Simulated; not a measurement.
Reactions of `NC1=C[SiH]1[SiH3]`.

Computed with an electronic-structure code on PBE0-D4/def2-TZVP structures; ΔE is electronic, products minus reactants. CCSD(T)/CBS is the MP2 limit (def2-TZVPP, def2-QZVPP) plus CCSD(T) − MP2 in def2-TZVPP, frozen cores. DFT in def2-TZVPP. Elements past krypton have def2 core potentials. For Mg, Sn outer-core shells are correlated without core-valence functions, which leaves a few kJ/mol of doubt a bond. Each species was taken in one conformer, which may not be the lowest.

| reaction | CCSD(T)/CBS(def2) (eV) |
| --- | --- |
| `NC1=C[SiH]1[SiH3]` + `[CH3][Al]([F])[SH]` → `[CH3][Al]([F])[S][SiH3]` + `NC1=C[SiH2]1` | -0.59 |
| `NC1=C[SiH]1[SiH3]` + `F[CH2][SnH3]` → `F[CH2][SnH2][SiH3]` + `NC1=C[SiH2]1` | -0.30 |
| `NC1=C[SiH]1[SiH3]` + `[NH2][Sn][OH]` → `[NH2][Sn][O][SiH3]` + `NC1=C[SiH2]1` | ? |
| `NC1=C[SiH]1[SiH3]` + `N[SiH](O)Cl` → `N[SiH](Cl)O[SiH3]` + `NC1=C[SiH2]1` | -1.02 |
| `NC1=C[SiH]1[SiH3]` + `[OH][Mg][N]([SiH3])[SiH3]` → `[SiH3][O][Mg][N]([SiH3])[SiH3]` + `NC1=C[SiH2]1` | -1.25 |
| `NC1=C[SiH]1[SiH3]` + `O[SiH2]S` → `[SiH3]O[SiH2]S` + `NC1=C[SiH2]1` | ? |

Q: Fill in the missing values. (Estimate.)

A: Computed: `NC1=C[SiH]1[SiH3]` + `[NH2][Sn][OH]` → `[NH2][Sn][O][SiH3]` + `NC1=C[SiH2]1`: -1.10 eV; `NC1=C[SiH]1[SiH3]` + `O[SiH2]S` → `[SiH3]O[SiH2]S` + `NC1=C[SiH2]1`: -1.03 eV.

Largest T1 diagnostic: 0.017, for `[NH2][Sn][OH]`.

Wall times of runs on species here: PBE0-D4/def2-TZVP vibrational analysis (11 runs), 26 s to 2.7 min each. They ran on 2 to 4 threads of various AMD EPYC, Arm Neoverse and Intel Xeon processors (where recorded), plus one NVIDIA H100 GPU for 2 of the runs. Some shared hosts and GPUs; development build.
